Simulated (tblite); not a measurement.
Species: C₇H₁₁NOSi.
SMILES with atom numbers: `[CH2:1]=[C:2]([CH3:3])[SiH2:4][O:5]/[C:6]([C:7]#[N:8])=[CH:9]/[CH3:10]` (hydrogens: H11, H12 on C1; H13, H14, H15 on C3; H16, H17 on Si4; H18 on C9; H19, H20, H21 on C10)

Computed geometry: GFN2-xTB, gas phase.

Q: List the bond lengths, angles and torsions at this level.

A: 
```tsv
bond	length (bohr)
C1=C2	2.507
C2–C3	2.830
C2–Si4	3.546
Si4–O5	3.079
O5–C6	2.549
C6–C7	2.690
C7≡N8	2.166
C6=C9	2.528
C9–C10	2.813
C1–H11	2.042
C1–H12	2.035
C3–H13, C3–H14, C3–H15	2.057
Si4–H16, Si4–H17	2.775
C9–H18	2.042
C10–H19, C10–H20, C10–H21	2.058
```

Bonds in one row agree within 0.02 bohr and their mean is given. A selection of angles:
```tsv
angle	degrees
C1–C2–C3	121.7
C1–C2–Si4	123.7
C3–C2–Si4	114.6
C2–Si4–O5	103.1
Si4–O5–C6	131.9
O5–C6–C7	113.2
O5–C6–C9	125.6
C7–C6–C9	121.2
C6–C7–N8	179.0
C6–C9–C10	124.7
```

Torsions: C1–C2–Si4–O5 -6° (synperiplanar); C2–Si4–O5–C6 180° (antiperiplanar); Si4–O5–C6–C7 176° (antiperiplanar); O5–C6–C9–C10 180° (antiperiplanar). The mirror-image conformer, all signs reversed, is as good.

O5 (silyl ether oxygen) is bent (angle 131.9°). The C–C distances run from 1.326 Å (C1=C2, drawn double) to 1.497 Å (C2–C3, drawn single), a spread of 0.171 Å. Of the pairs four or more bonds apart, C7···H20 is among the closest relative to their van der Waals radii: 2.49 Å, 86 % of the sum of Bondi's values. Si4 (oxygen-bound silicon) is distorted tetrahedral (angles from 103.1° to 112.4°).

Point group: C1 (no symmetry element, even within 0.4 Å). Its GFN2-xTB frequencies are all real (lowest 29 cm⁻¹). The numbers are those of one conformer. 3 starts were optimised and ended at 0.00, 1.10 and 1.14 kcal/mol (GFN2-xTB); the lowest of these is shown.

Wall-clock times with 21 atoms in the input: GFN2-xTB harmonic vibrations run, 1.8 s; GFN2-xTB geometry optimisation, 3.2 s. They ran on one thread of Arm Neoverse N1. The times give a sense of scale, and aren't a controlled comparison. The hosts were shared with other jobs.
